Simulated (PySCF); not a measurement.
Finite-field polarisability of Au⁺ (gold, charge +1)

[Xe] 4f14 5d10, closed-shell 1S. All numbers are calculated (PySCF 2.14, a scalar-relativistic core potential, in aug-cc-pwCVDZ-PP with ECP60MDF (6s6p5d3f, 70 functions)). Frozen: 5s2 5p6. Energy changes in a uniform field (μhartree):

| axis | F (au) | HF | MP2 | CCSD | CCSD(T) |
| --- | --- | --- | --- | --- | --- |
| x | 0.0042 | -97.874 | -103.256 | -101.987 | -103.597 |
| x | 0.0084 | -391.628 | -413.202 | -408.120 | -414.575 |

Task: Derive α along x at CCSD(T) from the two fields.

Result: With ΔE = −αF²/2 − γF⁴/24, α = −(16 ΔE(F) − ΔE(2F))/(6F²) = 11.74 bohr³.

Task: And the mean polarisability at each level?

Result: HF 11.10, MP2 11.71, CCSD 11.56, CCSD(T) 11.74 bohr³.

A double-zeta set is small for polarisabilities.
